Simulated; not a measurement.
Sn(vinyl)(NHEt)3 (C₈H₂₁N₃Sn). The state is a singlet with charge 0. Geometry PBE-D4/def2-SVP, basis def2-TZVP.

```xyz
33

Sn   -0.012    0.048   -0.069
C    -0.900    1.207   -1.656
C    -1.397    2.430   -1.389
H    -0.956    0.797   -2.680
H    -1.359    2.859   -0.372
H    -1.866    3.055   -2.172
N     0.278    1.426    1.444
C     0.508    0.955    2.806
C     1.898    0.370    3.082
H     0.940    2.167    1.181
H     0.317    1.795    3.515
H    -0.260    0.183    3.029
H     2.073   -0.542    2.472
H     2.019    0.085    4.149
H     2.698    1.101    2.837
N     1.621   -1.091   -0.669
C     1.989   -1.126   -2.081
C     2.640    0.144   -2.643
H     2.442   -0.891   -0.082
H     2.675   -1.990   -2.252
H     1.077   -1.366   -2.675
H     1.953    1.014   -2.559
H     2.916    0.028   -3.713
H     3.567    0.394   -2.082
N    -1.208   -1.343    0.872
C    -2.658   -1.193    0.897
C    -3.386   -1.494   -0.419
H    -0.923   -2.293    0.599
H    -3.073   -1.850    1.699
H    -2.896   -0.156    1.222
H    -3.059   -0.799   -1.221
H    -4.487   -1.397   -0.311
H    -3.171   -2.529   -0.761
```

```json
{"run": "A", "HOMO (eV)": "-6.17", "LUMO (eV)": "-0.52"}
{"run": "B", "HOMO (eV)": "-4.74", "LUMO (eV)": "-1.32"}
{"run": "C", "HOMO (eV)": "-4.86", "LUMO (eV)": "-1.48"}
{"run": "D", "HOMO (eV)": "-8.54", "LUMO (eV)": "1.64"}
{"run": "E", "HOMO (eV)": "-5.60", "LUMO (eV)": "-0.95"}
{"run": "F", "HOMO (eV)": "-5.11", "LUMO (eV)": "-1.30"}
```

In the def2 sets Sn takes a core potential; there is no spin–orbit coupling. Single mean-field runs in def2-TZVP are fitted with def2-universal-jkfit.

The runs used BLYP, PBE, PBE0, r2SCAN, r2SCANh, ωB97X-V. Estimate which is which.

A PBE0 (25 % exact exchange); B BLYP (0 % exact exchange); C PBE (0 % exact exchange); D ωB97X-V (range-separated); E r2SCANh (10 % exact exchange); F r2SCAN (0 % exact exchange). Exact exchange lowers occupied and raises empty levels; among semilocal functionals meta-GGAs tend to open the gap a little, and such runs are hard to tell apart. The gap grows from 3.39 eV (PBE) to 10.18 eV (ωB97X-V).

Timing: 6 timed runs behind this (inputs of 33 atoms) took 4.7 to 9.5 s of wall time each (median 7.3 s), on one NVIDIA H100 GPU, with 2 threads of AMD EPYC 7R13. Among them: PBE-D4/def2-TZVP single point, 6 s; wB97X-V/def2-TZVP single point, 9.5 s. Launch command: `dft run in.yaml --threads 2 --pin off --events-out ev --progress --plain --max-ram 32768MiB --backend cuda --devices 0, --max-vram 18GiB`. Each time covers all that its run computed. The hosts and some GPUs were shared, and the program was a development build.
